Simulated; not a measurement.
Results of a calculation; reference values are marked as such.
Ru11+, 33 electrons, occupied as [Ar] 3d9 4s2 4p4 (not the ground configuration). Level of theory: non-relativistic Kohn-Sham, PBE, spin-polarised, spherical densities, point nucleus; open shells are filled with parallel spins first (spin-orbit coupling, left out, can overturn this in heavy ions); relativity is left out, which matters for an element this heavy (a radial shooting solver on a logarithmic mesh with Libxc functionals).

X-ray form factor f0, the Fourier transform of the density (f0(0) = 33):

sin(theta)/lambda (1/angstrom),f0 (electrons)
0.05,32.829
0.1,32.326
0.15,31.527
0.2,30.483
0.25,29.258
0.3,27.916
0.4,25.126
0.5,22.485
0.6,20.167
0.8,16.465
1,13.538
1.25,10.554
1.5,8.351
2,5.995

Timing: the calculation behind this needed 0.16 s on one thread (processor not recorded).
